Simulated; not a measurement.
Results at the PBE0-D4/def2-TZVP geometry: LUMO energy (PBE0/def2-TZVPP) -1.46 eV; size of the dipole moment (B3LYP/def2-TZVPP) 1.69 D; HOMO–LUMO gap (B3LYP/def2-TZVPP) 5.42 eV.

Each molecule was computed in one conformer, which needn't be the lowest.

**Question.** Which molecule gave them?
A. `CB(O)[SiH2]I`
B. `BB1C=NC1`
C. `OC1(F)COC1`
D. `CB[SiH](O)I`

**Answer.** A. The others give `BB1C=NC1`: -1.93, 1.12, 4.61; `OC1(F)COC1`: 0.72, 1.51, 7.97; `CB[SiH](O)I`: -1.83, 1.73, 5.14.

B3LYP here is the variant with VWN-RPA as its local correlation; programs differ in this.

Wall-clock time of a run on species here: PBE0-D4/def2-TZVP vibrational analysis, 3.2 min. It ran on 2 threads of Arm Neoverse V1. Shared host; development build.
